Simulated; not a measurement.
Isoelectronic series with 9 electrons, each ion in its NIST ground configuration. Calculated with a radial shooting solver on a logarithmic mesh with Libxc functionals: Dirac Kohn-Sham, PBEsol, spin-unpolarised, spherical densities, point nucleus; open shells fill j = l - 1/2 first. Total energies (hartree) and orbital eigenvalues (hartree):

ion    configuration  E (hartree)      2p3/2      2p1/2      2s1/2      1s1/2
F       [He] 2s2 2p5    -99.44875   -0.40521   -0.40755   -1.09205  -24.29605
Cl8+    [He] 2s2 2p5   -432.91855  -13.83405  -13.90272  -15.96309  -108.6349
Mn16+   [He] 2s2 2p5  -1011.25850  -43.39783  -43.81362  -47.30030  -258.4631
As24+   [He] 2s2 2p5  -1840.18523  -89.05004  -90.49452  -95.46735  -475.3010
Nb32+   [He] 2s2 2p5  -2928.40926  -150.8775  -154.6454  -161.1902  -761.6290
In40+   [He] 2s2 2p5  -4288.02589  -229.0173  -237.2746  -245.5092  -1120.921
La48+   [He] 2s2 2p5   -5935.3006  -323.6508  -339.7636  -349.8458  -1557.867
Tb56+   [He] 2s2 2p5   -7891.8786  -435.0033  -463.9756  -476.1152  -2078.721
Ta64+   [He] 2s2 2p5  -10186.6576  -563.3451  -612.4249  -626.9027  -2691.849
Tl72+   [He] 2s2 2p5  -12858.7788  -708.9924  -788.5490  -805.7468  -3408.601
Ac80+   [He] 2s2 2p5  -15962.6422  -872.3071  -997.1650  -1017.616  -4244.761
Bk88+   [He] 2s2 2p5  -19576.8838  -1053.694  -1245.286  -1269.765  -5223.149
Db96+   [He] 2s2 2p5  -23821.9660  -1253.595  -1543.714  -1573.418  -6378.684

Time and hardware: 13 timed runs behind this took 0.03 to 0.04 s of wall time each (median 0.04 s), on one thread (processor not recorded).
